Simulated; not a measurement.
Z-matrix (Å, degrees):
```
Si
Si 1 2.3323
Si 1 2.3335 2 108.03
Si 1 2.3396 2 110.55 3 120.66
Si 1 2.3412 2 107.40 3 -117.63
Si 3 2.3494 1 111.35 2 59.92
N 6 1.7869 3 104.54 1 -174.27
H 7 1.0274 6 115.60 3 166.58
H 7 1.0286 8 108.17 6 -128.84
Si 2 2.3510 1 110.64 3 -61.02
N 10 1.7869 2 104.74 1 175.26
H 11 1.0276 10 115.50 2 -168.77
H 11 1.0284 12 108.03 10 128.49
Si 3 2.3519 1 112.57 2 -57.92
N 14 1.7612 3 102.49 1 -178.18
H 15 1.0255 14 117.74 3 -179.53
H 15 1.0345 16 110.46 14 -130.05
Si 3 2.3545 1 109.93 2 179.97
H 18 1.5126 3 109.75 1 -177.50
Si 4 2.3550 1 109.60 2 178.02
N 20 1.7643 4 106.34 1 -171.98
H 21 1.0254 20 117.16 4 172.12
H 21 1.0259 22 109.36 20 -134.99
Si 2 2.3550 1 109.24 3 179.31
H 24 1.5163 2 109.06 1 -179.97
Si 4 2.3554 1 109.19 2 59.36
H 26 1.5106 4 109.87 1 -179.80
Si 18 2.3575 19 109.96 9 154.26
H 28 1.5036 18 112.61 19 -49.76
H 28 1.5115 29 107.92 18 -119.06
Si 5 2.3585 1 108.05 2 176.48
H 31 1.5139 5 109.70 1 179.71
Si 24 2.3590 25 109.57 13 88.94
H 33 1.5049 24 112.38 25 -49.99
H 33 1.5115 34 107.66 24 -118.50
Si 14 2.3604 15 113.89 16 59.78
H 36 1.5050 14 114.30 15 43.91
H 36 1.5129 37 107.31 29 171.78
Si 4 2.3609 1 108.11 2 -60.69
H 39 1.5146 4 109.15 1 -179.42
Si 26 2.3615 27 109.48 33 -111.74
H 41 1.5051 26 112.08 27 -49.91
H 41 1.5113 42 107.45 26 -117.44
Si 6 2.3616 7 108.92 8 45.62
H 44 1.5049 6 112.76 7 39.46
H 44 1.5148 45 106.78 10 -117.50
Si 31 2.3622 32 108.38 28 -112.07
H 47 1.5054 31 112.06 32 -49.32
H 47 1.5134 48 107.00 42 170.33
Si 41 2.3627 42 112.46 48 54.55
N 50 1.7635 41 107.92 42 52.80
H 51 1.0258 50 116.24 41 -58.99
H 51 1.0258 52 109.09 50 133.98
Si 50 2.3600 51 108.57 52 -168.91
H 54 1.5059 50 112.16 51 -54.07
H 54 1.5113 55 107.41 50 -118.22
Si 5 2.3637 1 108.31 2 57.55
H 57 1.5145 5 107.95 1 -179.80
Si 18 2.3642 19 110.22 9 -92.96
H 59 1.5073 18 112.01 19 48.60
H 59 1.5140 60 106.77 18 116.61
Si 2 2.3642 1 114.85 3 57.12
N 62 1.7636 2 109.56 1 -176.33
H 63 1.0262 62 115.26 2 -81.36
H 63 1.0342 64 108.85 62 -125.86
Si 62 2.3544 63 113.86 64 41.61
H 66 1.5065 62 113.23 63 -50.40
H 66 1.5112 67 107.46 55 172.82
Si 62 2.3609 63 111.44 64 155.61
H 69 1.5064 62 111.85 63 43.41
H 69 1.5145 70 106.29 45 177.61
Si 39 2.3657 40 109.02 4 -125.06
H 72 1.5063 39 112.10 40 51.65
H 72 1.5133 73 107.26 60 172.26
Si 39 2.3660 40 109.02 4 123.16
H 75 1.5061 39 111.66 40 -50.97
H 75 1.5135 76 107.19 34 176.96
```
Charge 0, spin multiplicity 1.

Predict the LUMO, HOMO–LUMO gap and dipole moment from PBE0-D3(BJ)/def2-SVP // PBE-D3(BJ)/def2-SVP.


The LUMO is -1.62 eV and the HOMO–LUMO gap is 4.62 eV. The dipole moment comes out as 2.86 D.
